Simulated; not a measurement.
Program: an electronic-structure code.

Input file:

```yaml
crystal:
  periodic: [false, false, false]
  atoms:
    - { symbol: Al, position_ang: [0.002872, 0.165948, 0.007103] }
    - { symbol: H, position_ang: [-0.002307, 0.73674, 1.496241] }
    - { symbol: H, position_ang: [1.37445, 0.095275, -0.796418] }
    - { symbol: H, position_ang: [-1.374879, 0.01785, -0.77522] }
    - { symbol: Br, position_ang: [0.085766, -2.470418, 0.946984] }
    - { symbol: H, position_ang: [0.069797, -2.077094, 2.32601] }
basis:
  gaussian: { orbitals: def2-mTZVP }
hamiltonian:
  xc: pbe0
  dispersion: d4
neb:
  order_check: false
  images: 5
  f_tol: 0.05
  max_iterations: 8
  final_atoms:
    - { symbol: H, position_ang: [0.03128812, -0.43312857, 2.19467179] }
    - { symbol: Br, position_ang: [0.0899027, -2.88512605, 0.09826122] }
    - { symbol: H, position_ang: [-1.39489662, 0.02655087, -0.41908573] }
    - { symbol: H, position_ang: [1.39897216, 0.10699808, -0.434126] }
    - { symbol: H, position_ang: [0.00701861, 0.29483831, 2.01193416] }
    - { symbol: Al, position_ang: [0.02341403, -0.64183165, -0.24695544] }
  initial_path: idpp
```

Command:

```bash
$ dft run input.yaml --threads 1 --pin off --max-ram 2048MiB --backend cpu --events-out ev --progress --plain --runs-dir out
```

Problem. What does the program answer?

Solution. The program refused the input.

```
Error: 4 input errors — fix all and re-run
  1. invalid value for `neb.final_atoms`: atom 0 is H but atom 0 of crystal.atoms is Al — the final endpoint must list the same atoms in the same order
  2. invalid value for `neb.final_atoms`: atom 1 is Br but atom 1 of crystal.atoms is H — the final endpoint must list the same atoms in the same order
  3. invalid value for `neb.final_atoms`: atom 4 is H but atom 4 of crystal.atoms is Br — the final endpoint must list the same atoms in the same order
  4. invalid value for `neb.final_atoms`: atom 5 is Al but atom 5 of crystal.atoms is H — the final endpoint must list the same atoms in the same order
```

The PBE0-D4/def2-mTZVP path search behind this (6 atoms in its input) lasted 0.03 s of wall time on one thread of Intel Xeon 6975P-C (Granite Rapids). The host was shared with other jobs. The program was a development build.
